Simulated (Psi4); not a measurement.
CH$_{5}$BF$_{2}$O$_{2}$, singlet, at a GFN2-xTB geometry; PBE/def2-SV(P) in Psi4.

Input for Psi4:
```
memory 2 GB

molecule mol {
0 1
  B     0.152093    0.330298    0.667704
  F    -0.036021    1.469961   -0.008537
  F     1.433062    0.113611    1.026335
  O    -0.869544   -0.182391    1.370028
  H    -0.629949   -0.898909    1.955189
  C    -0.879683   -0.712086   -1.777193
  O     0.254002   -0.843192   -0.931595
  H    -1.060604    0.331598   -2.039101
  H    -1.730428   -1.088592   -1.213572
  H    -0.738534   -1.309319   -2.680219
  H     1.028115   -0.461238   -1.365312
}

set basis def2-sv(p)
set reference rks

energy('pbe')
print_variables()
```

Predict the main parts of the log of this Psi4 run.


```
   => Loading Basis Set <=

    Name: DEF2-SV(P)
    Role: ORBITAL
    Keyword: BASIS

         ---------------------------------------------------------
                                   SCF
               by Justin Turney, Rob Parrish, Andy Simmonett
                          and Daniel G. A. Smith
                              RKS Reference
         ---------------------------------------------------------

  ==> Geometry <==

    Molecular point group: c1
    Full point group: C1

    Geometry (in Angstrom), charge = 0, multiplicity = 1:

       Center              X                  Y                   Z               Mass
    ------------   -----------------  -----------------  -----------------  -----------------
         B            0.104575865792     0.276039107063     0.596412651055    11.009305360000
         F           -0.083538134208     1.415702107063    -0.079828348945    18.998403162730
         F            1.385544865792     0.059352107063     0.955043651055    18.998403162730
         O           -0.917061134208    -0.236649892937     1.298736651055    15.994914619570
         H           -0.677466134208    -0.953167892937     1.883897651055     1.007825032230
         C           -0.927200134208    -0.766344892937    -1.848484348945    12.000000000000
         O            0.206484865792    -0.897450892937    -1.002886348945    15.994914619570
         H           -1.108121134208     0.277339107063    -2.110392348945     1.007825032230
         H           -1.777945134208    -1.142850892937    -1.284863348945     1.007825032230
         H           -0.786051134208    -1.363577892937    -2.751510348945     1.007825032230
         H            0.980597865792    -0.515496892937    -1.436603348945     1.007825032230

  Running in c1 symmetry.

  Rotational constants: A =      0.15678  B =      0.08404  C =      0.08205 [cm^-1]
  Rotational constants: A =   4700.11593  B =   2519.48286  C =   2459.74960 [MHz]
  Nuclear repulsion =  260.608761680303701

  Charge       = 0
  Multiplicity = 1
  Electrons    = 50
  Nalpha       = 25
  Nbeta        = 25

  ==> Algorithm <==

  SCF Algorithm Type is DF.
  DIIS enabled.
  MOM disabled.
  Fractional occupation disabled.
  Guess Type is SAD.
  Energy threshold   = 1.00e-06
  Density threshold  = 1.00e-06
  Integral threshold = 1.00e-12

  ==> Primary Basis <==

  Basis Set: DEF2-SV(P)
    Blend: DEF2-SV(P)
    Number of shells: 46
    Number of basis functions: 94
[...]
   @DF-RKS iter   5:  -415.47710911620635   -1.99953e-03   2.23997e-04 ADIIS/DIIS
   @DF-RKS iter   6:  -415.47726024225705   -1.51126e-04   6.56193e-05 DIIS
   @DF-RKS iter   7:  -415.47727508609421   -1.48438e-05   1.53574e-05 DIIS
   @DF-RKS iter   8:  -415.47727588145625   -7.95362e-07   4.96407e-06 DIIS
   @DF-RKS iter   9:  -415.47727594490141   -6.34452e-08   2.18750e-06 DIIS
   @DF-RKS iter  10:  -415.47727596176861   -1.68672e-08   1.68591e-07 DIIS
  Energy and wave function converged.

  ==> Post-Iterations <==

   Electrons on quadrature grid:
      Ntotal   =   49.9999981138 ; deviation = -1.886e-06

    Orbital Energies [Eh]
    ---------------------

    Doubly Occupied:

[...]
      25A     -0.265242

    Virtual:

[...]
    Final Occupation by Irrep:
              A
    DOCC [    25 ]
    NA   [    25 ]
    NB   [    25 ]

  @DF-RKS Final Energy:  -415.47727596176861

   => Energetics <=

    Nuclear Repulsion Energy =            260.6087616803037008
    One-Electron Energy =               -1092.1923009182851274
    Two-Electron Energy =                 465.2243513128810832
    DFT Exchange-Correlation Energy =     -49.1180880366682544
    Empirical Dispersion Energy =           0.0000000000000000
    VV10 Nonlocal Energy =                  0.0000000000000000
    Total Energy =                       -415.4772759617686120

Computation Completed

Properties will be evaluated at   0.000000,   0.000000,   0.000000 [a0]

Properties computed using the SCF density matrix

 Multipole Moments:

 ------------------------------------------------------------------------------------
     Multipole            Electronic (a.u.)      Nuclear  (a.u.)        Total (a.u.)
 ------------------------------------------------------------------------------------

 L = 1.  Multiply by 2.5417464519 to convert [e a0] to [Debye]
 Dipole X            :          4.4090352           -4.4897185           -0.0806833
 Dipole Y            :          4.2557328           -5.1267262           -0.8709934
 Dipole Z            :          5.8764739           -6.7360695           -0.8595956
 Magnitude           :                                                    1.2263947

 ------------------------------------------------------------------------------------

  Variable Map:
  ----------------------------------------------------------------------------
[...]
  Array Variable Map:
  ----------------------------------------------------------------------------
[...]
[...]
```
